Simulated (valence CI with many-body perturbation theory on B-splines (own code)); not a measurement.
## Questions on Hs67+

Computed by configuration interaction combined with many-body perturbation theory (CI+MBPT): five valence electrons over a frozen Dirac-Fock core [Kr], a basis of 7 s, 7 p, 8 d, 6 f, 4 g, 1 h functions for each j, with the one-electron correlation potential Σ1 (screened to all orders), the two-electron term Σ2, the three-electron term Σ3, Breit, model QED; selected single and double excitations, second order for the rest, scaled by the run's own slope (own B-spline code, finite nucleus).

The last digits are not significant, and no measured levels were compared; by estimate large intervals hold to a few tenths of a per cent, small ones and those within an open d or f shell to about a per cent. The list stops below the first excitations out of the core. Only levels of the ground parity were solved; by the run's estimate the other parity begins above the list, which can be wrong where configurations are misplaced.

Levels are named by their leading jj configuration (3d3/2^4 stands for four electrons in 3d with j = 3/2), which in mixed levels can hold well under half, so a name can repeat and another be missing.

Rates and lifetimes use the calculated energies. Strong lines usually hold to 10 to 20 %, long lifetimes can be off by a factor of two.

Question: What is the ground level?

Answer: (4d3/2^4 4d5/2) J=5/2, composition 29 % 4d5 2D + 21 % 4d5 4P + 21 % 4d5 2F, g = 1.214.

Question: What is the ionisation energy?

Answer: 4794.9 eV; NIST lists 4790 ± 40 eV (theoretical).

Question: How well does LS coupling describe the low levels?

Answer: Among the lowest 10 levels the leading LS term, summed over configurations, holds 40 % on average. For single configurations the figures are 40 % in LS and 99 % in jj coupling. Terms mix most in the J = 5/2 level at 121.54 eV, where the leading one holds 28 %.

Run time: the calculation behind this took 81 s (wall time) on one thread of Arm Neoverse V1. The host was shared with other jobs.
